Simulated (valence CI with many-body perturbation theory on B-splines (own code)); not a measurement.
Results of a calculation; reference values are marked as such.
## Level structure of Mt CIV

Method: configuration interaction combined with many-body perturbation theory (CI+MBPT): four valence electrons over a frozen Dirac-Fock core [He], a basis of 11 s, 11 p, 10 d, 8 f, 5 g, 2 h functions for each j, with the one-electron correlation potential Σ1 (screened to all orders), the two-electron term Σ2, the three-electron term Σ3, Breit, model QED; selected single and double excitations, second order for the rest, scaled by the run's own slope (own B-spline code, finite nucleus).

No measured spectrum was set against this ion. As an estimate, large intervals hold to a few tenths of a per cent, small ones and those within an open d or f shell to about a per cent. Among the levels kept, up to 1400 cm⁻¹ of a level comes from second order outside the variational space, and about a tenth of that is noise between levels of different J, which matters for small intervals.

Levels 1 to 45 of 136, with energies above the lowest level, (2s^2 2p1/2^2) J=0. "Leading %" is the weight of the configuration and term that name the level; weights of strongly mixed levels are sums over their largest components and can fall short, so below about 35 % the name and the second component can differ from the true leading terms, or belong to a minority configuration. In the jj column 3d3/2^4 stands for four electrons in 3d with j = 3/2.

```tsv
No.	Configuration	Term	J	E (eV)	Leading %	g	Leading jj	Second component
1	2s²2p²	³P	0	0	67		2s^2 2p1/2^2 (100 %)	33 % 2s²2p² ¹S
2	2s²2p²	³P	1	9634	100	1.431	2s^2 2p1/2 2p3/2 (100 %)	
3	2s²2p²	¹D	2	9645	66	1.074	2s^2 2p1/2 2p3/2 (100 %)	34 % 2s²2p² ³P
4	2s2p³	³P°	2	10186	50	1.415	2s 2p1/2^2 2p3/2 (100 %)	23 % 2s2p³ ⁵S°
5	2s2p³	¹P°	1	10345	33	1.091	2s 2p1/2^2 2p3/2 (100 %)	28 % 2s2p³ ³D°
6	2s²2p²	³P	2	19392	66	1.250	2s^2 2p3/2^2 (99 %)	33 % 2s²2p² ¹D
7	2s²2p²	¹S	0	19507	66		2s^2 2p3/2^2 (99 %)	33 % 2s²2p² ³P
8	2s2p³	⁵S°	2	19800	51	1.505	2s 2p1/2 2p3/2^2 (100 %)	45 % 2s2p³ ³D°
9	2s2p³	³D°	3	19838	100	1.236	2s 2p1/2 2p3/2^2 (100 %)	
10	2s2p³	³P°	0	19988	100		2s 2p1/2 2p3/2^2 (100 %)	
11	2s2p³	¹D°	2	20021	74	0.990	2s 2p1/2 2p3/2^2 (100 %)	22 % 2s2p³ ³D°
12	2s2p³	³S°	1	20024	53	1.271	2s 2p1/2 2p3/2^2 (100 %)	43 % 2s2p³ ³D°
13	2s2p³	³P°	1	20029	64	1.209	2s 2p1/2 2p3/2^2 (100 %)	32 % 2s2p³ ¹P°
14	2p⁴	³P	2	20607	66	1.254	2p1/2^2 2p3/2^2 (99 %)	33 % 2p⁴ ¹D
15	2p⁴	¹S	0	20723	66		2p1/2^2 2p3/2^2 (99 %)	34 % 2p⁴ ³P
16	2s²2p3s	³P°	0	28129	100		2s^2 2p1/2 3s (100 %)	
17	2s²2p3s	³P°	1	28131	67	1.242	2s^2 2p1/2 3s (100 %)	33 % 2s²2p3s ¹P°
18	2s²2p3p	³D	1	28275	74	0.574	2s^2 2p1/2 3p1/2 (100 %)	22 % 2s²2p3p ¹P
19	2s²2p3p	³P	0	28389	66		2s^2 2p1/2 3p1/2 (98 %)	33 % 2s²2p3p ¹S
20	2s2p²3s	⁵P	1	28653	38	1.921	2s 2p1/2^2 3s (100 %)	33 % 2s2p²3s ³S
21	2s2p²3s	³P	0	28737	66		2s 2p1/2^2 3s (98 %)	32 % 2s2p²3s ¹S
22	2s2p²3p	³P°	1	28820	33	1.252	2s 2p1/2^2 3p1/2 (100 %)	19 % 2s2p²3p ⁵D°
23	2s2p²3p	³P°	0	28828	55		2s 2p1/2^2 3p1/2 (100 %)	38 % 2s2p²3p ⁵D°
24	2s2p³	³P°	2	29678	50	1.401	2s 2p3/2^3 (100 %)	21 % 2s2p³ ⁵S°
25	2s2p³	¹P°	1	29836	34	1.100	2s 2p3/2^3 (100 %)	27 % 2s2p³ ³D°
26	2p⁴	³P	1	30319	100	1.431	2p1/2 2p3/2^3 (100 %)	
27	2p⁴	¹D	2	30329	67	1.071	2p1/2 2p3/2^3 (100 %)	33 % 2p⁴ ³P
28	2s²2p3p	³D	2	31169	50	1.107	2s^2 2p1/2 3p3/2 (100 %)	33 % 2s²2p3p ¹D
29	2s²2p3p	³P	1	31173	50	1.488	2s^2 2p1/2 3p3/2 (100 %)	30 % 2s²2p3p ³S
30	2s²2p3d	³F°	2	31274	75	0.706	2s^2 2p1/2 3d3/2 (100 %)	20 % 2s²2p3d ¹D°
31	2s²2p3d	³D°	1	31302	50	0.820	2s^2 2p1/2 3d3/2 (100 %)	33 % 2s²2p3d ¹P°
32	2s2p²3p	³P°	2	31694	38	1.445	2s 2p1/2^2 3p3/2 (99 %)	17 % 2s2p²3p ⁵P°
33	2s2p²3p	³D°	1	31710	28	1.148	2s 2p1/2^2 3p3/2 (100 %)	22 % 2s2p²3p ¹P°
34	2s2p²3d	³D	1	31803	49	0.480	2s 2p1/2^2 3d3/2 (100 %)	32 % 2s2p²3d ⁵F
35	2s2p²3d	³D	2	31805	30	1.049	2s 2p1/2^2 3d3/2 (100 %)	16 % 2s2p²3d ³F
36	2s²2p3d	³F°	3	31887	45	1.062	2s^2 2p1/2 3d5/2 (100 %)	33 % 2s²2p3d ¹F°
37	2s²2p3d	³P°	2	31887	48	1.274	2s^2 2p1/2 3d5/2 (99 %)	35 % 2s²2p3d ³D°
38	2s2p²3d	³D	3	32399	40	1.288	2s 2p1/2^2 3d5/2 (100 %)	15 % 2s2p²3d ⁵D
39	2s2p²3d	³D	2	32423	27	1.043	2s 2p1/2^2 3d5/2 (100 %)	23 % 2s2p²3d ³F
40	2s²2p4s	³P°	0	37580	100		2s^2 2p1/2 4s (100 %)	
41	2s²2p4s	³P°	1	37583	67	1.254	2s^2 2p1/2 4s (100 %)	33 % 2s²2p4s ¹P°
42	2s²2p4p	³D	1	37640	74	0.585	2s^2 2p1/2 4p1/2 (100 %)	22 % 2s²2p4p ¹P
43	2s²2p4p	³P	0	37672	67		2s^2 2p1/2 4p1/2 (100 %)	33 % 2s²2p4p ¹S
44	2s²2p3s	³P°	2	37932	99	1.425	2s^2 2p3/2 3s (99 %)	
45	2s²2p3s	¹P°	1	37949	66	1.076	2s^2 2p3/2 3s (99 %)	33 % 2s²2p3s ³P°
```

The ionisation energy to 2s²2p ²P°1/2 of the next ion comes out as 48550 eV (NIST: 48500 ± 500 eV (theoretical)). All 136 levels together are meant to be complete up to 41829 eV.

Run time: the run behind this took 1.7 min (wall time) on one thread of Arm Neoverse V1. The host was shared, so the time is rough.
